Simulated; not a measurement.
Problem. Neutral radon, [Rn]. Calculated with a radial shooting solver on a logarithmic mesh with Libxc functionals: non-relativistic Kohn-Sham, r2SCAN, spin-polarised, spherical densities, point nucleus; meta-GGA in the generalised Kohn-Sham scheme. Every spin shell is full or empty, so the densities are truly spherical. Functionals are evaluated on that one density, not self-consistently. Rank these orbital-free kinetic functionals by their error against the exact value of the orbitals, and give that value: Thomas-Fermi, von Weizsacker, TF + vW, LC94, revAPBEK, Thakkar, Pearson, LKT.

Solution. Exact: 21866.5 hartree. From best to worst, with 100 (|E| - |E exact|)/|E exact| (equal figures are ties): LC94 +0.05, revAPBEK +0.20, Thakkar -0.78, Pearson -0.79, Thomas-Fermi -4.49, LKT +15.51, TF + vW +30.07, von Weizsacker -65.44.

Time and hardware: the calculation behind this took 0.34 s of wall time on one thread (processor not recorded).
